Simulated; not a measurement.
Gas-phase electronic energies from the program, PBE0-D4/def2-TZVP geometries. CCSD(T)/CBS is the MP2 limit (def2-TZVPP, def2-QZVPP) plus CCSD(T) − MP2 in def2-TZVPP, frozen cores. This one scheme is used for every species. Functionals use def2-TZVPP. One conformer a species, not always the lowest.

`C=N[SiH](N)[SiH3]` + `[SiH3]P` → `[SiH3]P[SiH3]` + `C=N[SiH2]N`  (cleavage of the Si–Si bond)

`C=N[SiH](N)[SiH3]`:

```xyz
13

C     2.419    0.357    0.329
N     1.380    0.361   -0.380
Si   -0.080   -0.517    0.031
N    -0.651   -1.532   -1.225
Si   -1.696    1.116    0.482
H     3.298    0.944    0.035
H     2.526   -0.216    1.265
H     0.186   -1.402    1.208
H    -1.007   -1.132   -2.078
H    -0.204   -2.418   -1.399
H    -2.125    1.778   -0.782
H    -2.894    0.505    1.119
H    -1.152    2.157    1.396
```

`[SiH3]P`:

Z-matrix (Å, degrees):
```
Si
P 1 2.255
H 1 1.487 2 113.9
H 1 1.486 2 108.0 3 -121.2
H 1 1.486 2 108.0 3 121.2
H 2 1.421 1 93.8 3 -46.7
H 2 1.421 1 93.8 3 47.0
```

`[SiH3]P[SiH3]`:

Z-matrix (Å, degrees):
```
Si
P 1 2.250
H 1 1.487 2 113.6
H 1 1.486 2 108.7 3 121.5
H 1 1.486 2 107.4 3 -120.5
Si 2 2.250 1 95.8 3 47.4
H 2 1.422 1 94.6 3 -47.7
H 6 1.487 2 113.6 1 -47.4
H 6 1.486 2 108.7 1 -169.0
H 6 1.486 2 107.4 1 73.1
```

`C=N[SiH2]N`:

```xyz
10

C    -0.950   -1.754   -0.144
N    -1.019   -0.515    0.059
Si    0.218    0.609   -0.458
N     0.872    1.554    0.806
H    -1.751   -2.423    0.196
H    -0.110   -2.250   -0.660
H     1.346   -0.144   -1.083
H    -0.445    1.517   -1.424
H     0.310    2.258    1.256
H     1.529    1.148    1.451
```

| species | PBE0 energy (Eh) |
| --- | --- |
| `C=N[SiH](N)[SiH3]` | -731.08006 |
| `[SiH3]P` | -633.60485 |
| `[SiH3]P[SiH3]` | -924.19511 |
| `C=N[SiH2]N` | -440.50063 |

(1) Work out ΔE.

Largest T1 diagnostic among the species: 0.013.

## Answers

(1) ΔE = (-924.19511) + (-440.50063) − (-731.08006) − (-633.60485) = -0.01083 Eh = -0.29 eV. CCSD(T)/CBS gives -0.35 eV.

From PBE to PBE0 (25 % exact exchange), in def2-TZVPP and without D4, ΔE moves by −0.04 eV.

Wall times of runs on species here (7 to 13 atoms): PBE0-D4/def2-TZVPP single point (4 runs), 2.1 to 5.5 s each on 2 to 4 threads; MP2/def2-QZVPP single point (3 runs), 19 to 34 s each on 2 to 4 threads; PBE0-D4/def2-TZVP relaxation (4 runs), 15 to 46 s each on 2 to 4 threads; PBE0-D4/def2-TZVP vibrational analysis (3 runs), 87 s to 3 min each on 2 threads. They ran on Arm Neoverse V1 or Intel Xeon Platinum 8488C (where recorded). Some hosts were shared, so the times are rough. The program was a development build.
